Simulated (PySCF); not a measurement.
Order these species by their calculated properties.

Species are written as SMILES; each is one conformer at its optimised geometry, gas phase, non-relativistic unless stated. Electronic properties by PySCF.

Dipoles, sizes and rotational constants follow the conformer. The torsions of the flexible species, by atom-mapped SMILES:
- `[CH3:1][SiH2:2][Si@H:3]([CH3:4])[SH:5]`: C1–Si2–Si3–C4 -57°, H–S5–Si3–Si2 61°
- `[CH3:1][O:2][CH2:3][C:4]([F:5])([F:6])[O:7][CH3:8]`: C1–O2–C3–C4 -71°, O2–C3–C4–F5 -34°, C3–C4–O7–C8 180°
- `[CH2:1]=[C:2]([F:3])[C:4](=[CH2:5])[C:6]#[C:7][CH:8]([F:9])[F:10]`: C1–C2–C4–C5 179°
- `[SiH3:1][CH:2]([SiH3:3])[CH2:4][SH:5]`: Si1–C2–C4–S5 -179°, H–S5–C4–C2 -59°
- `[CH:1]#[C:2][CH2:3][C:4](=[CH2:5])[C:6]([F:7])=[C:8]([F:9])[F:10]`: C2–C3–C4–C5 -112°, C3–C4–C6–F7 -171°
- `[CH:1]#[C:2][C@@H:3]([CH3:4])[S:5][SiH2:6][Cl:7]`: C2–C3–S5–Si6 62°, C3–S5–Si6–Cl7 42°
- `[CH3:1][CH2:2][S:3][SiH:4]([SiH3:5])[SiH3:6]`: C1–C2–S3–Si4 -81°, C2–S3–Si4–Si5 -108°
- `[CH3:1][O:2][C@@H:3]([SiH2:4][CH:5]=[C:6]=[O:7])[S:8][CH3:9]`: C1–O2–C3–Si4 162°, O2–C3–Si4–C5 -67°, C3–Si4–C5–C6 8°, O2–C3–S8–C9 -57°
- `[CH3:1][C:2]#[C:3][Si@@H:4]([Cl:5])[S:6][CH3:7]`: C3–Si4–S6–C7 56°
- `[NH2:1][SiH2:2][Si@@H:3]([SiH3:4])[SiH2:5][SiH3:6]`: N1–Si2–Si3–Si4 -66°, Si2–Si3–Si5–Si6 77°, H–N1–Si2–Si3 171°, H–N1–Si2–Si3 -53°

(1) Rank by lowest triplet excitation (Tamm–Dancoff), lowest first (TDA CAM-B3LYP/def2-SVPD at GFN2-xTB geometries).
A. `C=C(F)C(=C)C#CC(F)F`
B. `C[SiH2][Si@H](C)S`
C. `[SiH3]C([SiH3])CS`
D. `COCC(F)(F)OC`

(2) By how much do the two ends of that ranking differ?

(3) Rank by smallest rotational constant, lowest first (GFN2-xTB).
A. `C1CC=C1C#CC(F)(F)F`
B. `C#CCC(=C)C(F)=C(F)F`
C. `CO[C@@H]([SiH2]C=C=O)SC`
D. `C#C[C@@H](C)S[SiH2]Cl`
E. `C(C)S[SiH]([SiH3])[SiH3]`
F. `COCC(F)(F)OC`
G. `S[Si@@H](C)[SiH2]C`

(4) Give the two extremes of that set in cm⁻¹.

(5) Rank by lowest singlet excitation, lowest first (TDDFT CAM-B3LYP/def2-SVPD at GFN2-xTB geometries).
A. `FC(COC)(F)OC`
B. `C[SiH2][Si@H](C)S`
C. `C#CCC(=C)C(F)=C(F)F`
D. `C=C(F)C(=C)C#CC(F)F`

(6) Give the two extremes of that set as wavelengths.

(7) Rank by static isotropic polarisability, lowest first (CAM-B3LYP/def2-SVPD at GFN2-xTB geometries).
A. `C(S)C([SiH3])[SiH3]`
B. `COC(COC)(F)F`
C. `CC#C[Si@@H](Cl)SC`
D. `C(C(C(=C)F)=C)#CC(F)F`

(8) By how much do the two ends of that ranking differ?

(9) Rank by dipole moment, lowest first (CAM-B3LYP/def2-SVPD at GFN2-xTB geometries).
A. `C[Si@@H]([SiH2]C)S`
B. `CC#C[Si@@H](Cl)SC`
C. `FC(=C)C(C#CC(F)F)=C`
D. `COCC(F)(F)OC`
E. `[SiH3]C([SiH3])CS`
F. `[SiH2]([Si@@H]([SiH3])[SiH2][SiH3])N`

(10) Rank by HOMO energy, highest first (CAM-B3LYP/def2-SVPD at GFN2-xTB geometries).
A. `C#CCC(=C)C(F)=C(F)F`
B. `C=C(F)C(=C)C#CC(F)F`
C. `C[SiH2][Si@H](C)S`
D. `COCC(F)(F)OC`

(11) Give the two extremes of that set in hartree.

Answers

(1) A (2.99 eV), C (5.07 eV), B (5.30 eV), D (7.33 eV).

(2) By 4.34 eV, between `COCC(F)(F)OC` and `C=C(F)C(=C)C#CC(F)F`.

(3) A (0.484 GHz), C (0.611 GHz), E (0.667 GHz), B (0.810 GHz), D (0.869 GHz), G (1.010 GHz), F (1.249 GHz).

(4) `FC(F)(F)C#CC1=CCC1`: 0.0162 cm⁻¹; `COCC(F)(F)OC`: 0.0417 cm⁻¹.

(5) D (5.39 eV), B (5.73 eV), C (5.85 eV), A (7.56 eV).

(6) `C=C(F)C(=C)C#CC(F)F`: 230 nm; `COCC(F)(F)OC`: 164 nm.

(7) B (60.8 au), D (89.7 au), A (99.8 au), C (107.5 au).

(8) By 46.7 au, between `CC#C[Si@@H](Cl)SC` and `COCC(F)(F)OC`.

(9) F (1.04 D), E (1.34 D), D (1.66 D), C (1.89 D), A (2.41 D), B (3.64 D).

(10) C (-8.25 eV), A (-8.39 eV), B (-8.65 eV), D (-9.31 eV).

(11) `COCC(F)(F)OC`: -0.342 Eh; `C[SiH2][Si@H](C)S`: -0.303 Eh.

Cost: 11 timed runs behind this (inputs of 14 to 19 atoms) took 48 s to 2.3 min of wall time each (median 81 s), on one thread of Arm Neoverse N1 or Arm Neoverse V1. For example: TDDFT CAM-B3LYP/def2-SVPD (7 runs, 14 to 19 atoms), 58 s to 2.3 min each; TDDFT B3LYP/def2-SVPD (2 runs, 15 to 18 atoms), 81 s to 1.9 min each. The times give a sense of scale, and aren't a controlled comparison. The hosts were shared with other jobs, which can slow a run.
